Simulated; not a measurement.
Program: an electronic-structure code.

The input (input.yaml):

```yaml
crystal:
  periodic: [false, false, false]
  atoms:
    - { symbol: W, position_ang: [-0.799932, -0.156931, 0.063636] }
    - { symbol: O, position_ang: [-0.941669, 0.070085, 1.88685] }
    - { symbol: H, position_ang: [-0.632288, 0.653288, 2.562976] }
    - { symbol: H, position_ang: [0.836119, -0.394901, 0.379914] }
    - { symbol: F, position_ang: [-0.837649, 1.728497, 0.051626] }
    - { symbol: O, position_ang: [-2.502347, -0.844723, -0.261791] }
    - { symbol: H, position_ang: [-2.774064, -1.75233, -0.309458] }
    - { symbol: F, position_ang: [-0.476056, -2.040735, 0.129879] }
    - { symbol: O, position_ang: [-0.254675, 0.062601, -1.68292] }
    - { symbol: H, position_ang: [0.277968, 0.645428, -2.201001] }
    - { symbol: P, position_ang: [3.753599, 2.534542, 1.419298] }
    - { symbol: H, position_ang: [3.77106, 1.190592, 0.982969] }
    - { symbol: H, position_ang: [2.806368, 2.970615, 0.464679] }
    - { symbol: H, position_ang: [2.809365, 2.324673, 2.451342] }
basis:
  gaussian: { orbitals: def2-SVP }
hamiltonian:
  xc: hf
neb:
  order_check: false
  images: 3
  f_tol: 0.05
  max_iterations: 8
  climbing: false
  final_atoms:
    - { symbol: H, position_ang: [-1.87795877, -1.18206418, 3.34485453] }
    - { symbol: H, position_ang: [2.36898859, 2.86625488, -1.09252414] }
    - { symbol: H, position_ang: [3.55293173, 1.4252126, -0.07998656] }
    - { symbol: P, position_ang: [2.44100985, 2.25097627, 0.16950238] }
    - { symbol: H, position_ang: [0.4309078, 0.21543343, -2.58300582] }
    - { symbol: O, position_ang: [0.64534131, -0.10511402, -1.71807505] }
    - { symbol: F, position_ang: [0.14886244, -1.13751882, 0.56010345] }
    - { symbol: H, position_ang: [-1.1932227, 0.66174113, 1.85423587] }
    - { symbol: O, position_ang: [-0.58530489, 1.18325957, 1.31113499] }
    - { symbol: F, position_ang: [-0.03480906, 2.25464228, -0.99760911] }
    - { symbol: H, position_ang: [1.8492338, 0.17647471, 0.811953] }
    - { symbol: H, position_ang: [-1.33025149, -1.43220237, 1.94552936] }
    - { symbol: O, position_ang: [-1.90006068, -0.86468119, 2.45456141] }
    - { symbol: W, position_ang: [0.52013109, 0.6782867, -0.04267533] }
  initial_path: idpp
```

Launched with:

```bash
$ dft run input.yaml --threads 4 --pin off --max-ram 5120MiB --backend cpu --events-out ev --progress --plain --runs-dir out
```

Question: What happens when this is run?

Answer: The program refused the input.

```
Error: 10 input errors — fix all and re-run
  1. invalid value for `neb.final_atoms`: atom 0 is H but atom 0 of crystal.atoms is W — the final endpoint must list the same atoms in the same order
  2. invalid value for `neb.final_atoms`: atom 1 is H but atom 1 of crystal.atoms is O — the final endpoint must list the same atoms in the same order
  3. invalid value for `neb.final_atoms`: atom 3 is P but atom 3 of crystal.atoms is H — the final endpoint must list the same atoms in the same order
  4. invalid value for `neb.final_atoms`: atom 4 is H but atom 4 of crystal.atoms is F — the final endpoint must list the same atoms in the same order
  5. invalid value for `neb.final_atoms`: atom 6 is F but atom 6 of crystal.atoms is H — the final endpoint must list the same atoms in the same order
  6. invalid value for `neb.final_atoms`: atom 7 is H but atom 7 of crystal.atoms is F — the final endpoint must list the same atoms in the same order
  7. invalid value for `neb.final_atoms`: atom 9 is F but atom 9 of crystal.atoms is H — the final endpoint must list the same atoms in the same order
  8. invalid value for `neb.final_atoms`: atom 10 is H but atom 10 of crystal.atoms is P — the final endpoint must list the same atoms in the same order
  9. invalid value for `neb.final_atoms`: atom 12 is O but atom 12 of crystal.atoms is H — the final endpoint must list the same atoms in the same order
 10. invalid value for `neb.final_atoms`: atom 13 is W but atom 13 of crystal.atoms is H — the final endpoint must list the same atoms in the same order
```

The run behind this (14 atoms in its input) lasted 0.02 s of wall time on 4 threads of Arm Neoverse V2. The host was shared, and the program was a development build.
